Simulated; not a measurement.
All-electron atom: Ni+ in [Ar] 3d9 (the NIST ground configuration).

Method: scalar-relativistic Kohn-Sham, MS2 meta-GGA, spin-polarised, spherical densities, finite nucleus; open shells are filled with parallel spins first; meta-GGA in the generalised Kohn-Sham scheme; Fermi nuclear charge, rms radius 3.7757 fm; computed with a radial shooting solver on a logarithmic mesh with Libxc functionals.

Energy parts (Ry):
total: -3040.75533
kinetic: 3082.98588
electron-nucleus: -7290.75211
Hartree: 1293.76328
exchange-correlation: -126.75237

Orbitals (lengths in bohr, moments of r in powers of bohr; r(max) is where P^2 peaks):
orbital  occ.  eigenvalue (Ry)      <r>   r(max)       <r^4>
1s up       1        -605.0621  0.05405  0.03539  0.00003977
1s down     1        -605.0612  0.05405  0.03539  0.00003977
2s up       1        -72.93602   0.2442   0.2040    0.008628
2s down     1        -72.90739   0.2441   0.2039    0.008611
2p up       3        -62.52638   0.2153   0.1651    0.006552
2p down     3        -62.49937   0.2152   0.1651    0.006537
3s up       1         -8.67579   0.7414   0.6407      0.6551
3s down     1         -8.58422   0.7421   0.6410      0.6587
3p up       3         -5.64951   0.7838   0.6505      0.9347
3p down     3         -5.55805   0.7853   0.6508      0.9452
3d up       5         -0.98123    1.061   0.6411       7.266
3d down     4         -0.90115    1.088   0.6435       8.487

The highest occupied level is 3d down at -12.261 eV. Summed over all electrons, <r^2> = 20.38 bohr^2, which gives a Langevin (diamagnetic) susceptibility term of -16.1 x 10^-6 cm^3/mol. For comparison, the ionisation energy in NIST's Atomic Spectra Database is 18.169 eV (measured). In exact Kohn-Sham theory the highest level is minus the ionisation energy, but local and semilocal functionals leave it too shallow, through self-interaction and a potential that decays too fast; potentials with the right tail come closer. The electron density at the nucleus is 1.977e+04 e/bohr^3 (large components only).

The run behind this took 0.1 s of wall time on one thread (processor not recorded).
